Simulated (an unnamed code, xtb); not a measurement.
**Two isomers of C3H10SSi2**

We compare I, `[SiH3]S[SiH2]C1CC1`, a singlet, with II, `C1C[SiH2][SiH2]SC1`, a singlet. Both are isolated molecules in the gas phase, relaxed with r2SCAN-D4/def2-SVP; the shapes shown needn't be the lowest conformers.

I (Å):

```json
{"atom": "C", "x (Å)": "0.0988", "y (Å)": "-1.8308", "z (Å)": "0.1014"}
{"atom": "C", "x (Å)": "-1.3554", "y (Å)": "-1.9965", "z (Å)": "0.4958"}
{"atom": "C", "x (Å)": "-0.9861", "y (Å)": "-1.9298", "z (Å)": "-0.9525"}
{"atom": "S", "x (Å)": "-0.4011", "y (Å)": "1.3580", "z (Å)": "0.1176"}
{"atom": "Si", "x (Å)": "0.8662", "y (Å)": "3.0499", "z (Å)": "0.5126"}
{"atom": "Si", "x (Å)": "1.0247", "y (Å)": "-0.2468", "z (Å)": "0.4115"}
{"atom": "H", "x (Å)": "0.0050", "y (Å)": "4.2544", "z (Å)": "0.3529"}
{"atom": "H", "x (Å)": "2.0058", "y (Å)": "3.1122", "z (Å)": "-0.4504"}
{"atom": "H", "x (Å)": "1.4180", "y (Å)": "3.0031", "z (Å)": "1.8994"}
{"atom": "H", "x (Å)": "2.1719", "y (Å)": "-0.0806", "z (Å)": "-0.5341"}
{"atom": "H", "x (Å)": "1.5702", "y (Å)": "-0.1870", "z (Å)": "1.8031"}
{"atom": "H", "x (Å)": "0.7188", "y (Å)": "-2.7304", "z (Å)": "0.2181"}
{"atom": "H", "x (Å)": "-1.6542", "y (Å)": "-2.9628", "z (Å)": "0.9134"}
{"atom": "H", "x (Å)": "-1.8737", "y (Å)": "-1.1358", "z (Å)": "0.9323"}
{"atom": "H", "x (Å)": "-1.0277", "y (Å)": "-2.8498", "z (Å)": "-1.5436"}
{"atom": "H", "x (Å)": "-1.2517", "y (Å)": "-1.0236", "z (Å)": "-1.5076"}
```

II (Å):

```yaml
atoms:
  - { symbol: C, position_ang: [-0.5764, -1.2039, 1.1371] }
  - { symbol: C, position_ang: [0.2243, -2.2432, 0.3369] }
  - { symbol: C, position_ang: [-0.7327, 0.1636, 0.4736] }
  - { symbol: S, position_ang: [-2.0117, 0.2908, -0.8576] }
  - { symbol: Si, position_ang: [-0.5236, -2.8152, -1.3161] }
  - { symbol: Si, position_ang: [-1.0634, -0.8405, -2.4345] }
  - { symbol: H, position_ang: [-1.5776, -1.5953, 1.3892] }
  - { symbol: H, position_ang: [-0.0612, -1.0347, 2.1013] }
  - { symbol: H, position_ang: [0.3842, -3.1429, 0.9574] }
  - { symbol: H, position_ang: [1.2353, -1.8466, 0.1240] }
  - { symbol: H, position_ang: [0.4487, -3.7115, -2.0193] }
  - { symbol: H, position_ang: [-1.7911, -3.5755, -1.0772] }
  - { symbol: H, position_ang: [-2.0802, -0.9600, -3.5206] }
  - { symbol: H, position_ang: [0.1419, -0.1299, -2.9762] }
  - { symbol: H, position_ang: [0.2328, 0.5301, 0.0829] }
  - { symbol: H, position_ang: [-1.0752, 0.9021, 1.2147] }
```

Quicker runs give these differences E(II) − E(I): GFN2-xTB +39.3 kJ/mol; HF/STO-3G −127.2 kJ/mol (at GFN2-xTB geometries); r2SCAN-D4/def2-SVP//GFN2-xTB −28.7 kJ/mol.

Q: Which of the two would you expect CCSD(T)/def2-SVP + ΔMP2/def2-TZVPP electronic energies to favour?

A: Structure II; the calculation gives E(II) − E(I) = −21.5 kJ/mol.

How the difference moves with the method:

```json
{"level": "GFN2-xTB", "geometry": "GFN2-xTB", "E(II) − E(I) (kJ/mol)": "+39.3", "departure from the last row (kJ/mol)": "+60.8", "job, with rough time for the two": "optimisation"}
{"level": "HF/STO-3G", "geometry": "GFN2-xTB", "E(II) − E(I) (kJ/mol)": "−127.2", "departure from the last row (kJ/mol)": "−105.7", "job, with rough time for the two": "single point, 0.94 s"}
{"level": "r2SCAN-D4/def2-SVP//GFN2-xTB", "geometry": "GFN2-xTB", "E(II) − E(I) (kJ/mol)": "−28.7", "departure from the last row (kJ/mol)": "−7.2", "job, with rough time for the two": "single point, 5.8 s"}
{"level": "r2SCAN-D4/def2-SVP", "geometry": "r2SCAN-D4/def2-SVP", "E(II) − E(I) (kJ/mol)": "−31.0", "departure from the last row (kJ/mol)": "−9.5", "job, with rough time for the two": "optimisation, 71 s"}
{"level": "HF/def2-SVP", "geometry": "r2SCAN-D4/def2-SVP", "E(II) − E(I) (kJ/mol)": "−2.2", "departure from the last row (kJ/mol)": "+19.3", "job, with rough time for the two": "part of the CCSD(T) run"}
{"level": "MP2/def2-SVP", "geometry": "r2SCAN-D4/def2-SVP", "E(II) − E(I) (kJ/mol)": "−15.6", "departure from the last row (kJ/mol)": "+5.9", "job, with rough time for the two": "part of the CCSD(T) run"}
{"level": "CCSD(T)/def2-SVP", "geometry": "r2SCAN-D4/def2-SVP", "E(II) − E(I) (kJ/mol)": "−24.0", "departure from the last row (kJ/mol)": "−2.6", "job, with rough time for the two": "single point"}
{"level": "CCSD(T)/def2-SVP + ΔMP2/def2-TZVPP", "geometry": "r2SCAN-D4/def2-SVP", "E(II) − E(I) (kJ/mol)": "−21.5", "departure from the last row (kJ/mol)": "", "job, with rough time for the two": "single point, 1.8 min"}
```

As drawn, II has 1 Si–Si, 1 C–S, 1 C–H in place of 1 S–Si, 1 C–C, 1 Si–H. Structure I has a 3-membered ring, II a 6-membered ring.

GFN2-xTB puts the two in the other order. The largest departure from CCSD(T)/def2-SVP + ΔMP2/def2-TZVPP is that of HF/STO-3G, 105.7 kJ/mol. The last row adds to CCSD(T) the change of the MP2 difference between the two basis sets, here +2.6 kJ/mol.

With thermal terms from frequencies at re-optimised GFN2-xTB minima (ideal gas, soft modes damped towards free rotors, one conformer each, 298.15 K, 1 atm): the zero-point term adds +9.8 kJ/mol; ΔH is −14.9 and ΔG −5.2 kJ/mol.

The correlated steps freeze 18 core orbitals. Run with the unnamed code, xtb 6.7.1; the last row on 2 threads of Intel(R) Xeon(R) Processor @ 2.70GHz on a shared host.

Wall time of the runs with 16 atoms in the input: unnamed code (10 runs), 0.45 to 41 s each. They ran on 2 threads of Intel Xeon at 2.7 GHz. Each time covers all that its run computed. The machines were shared, so the times are rough. The unnamed code was a development build.
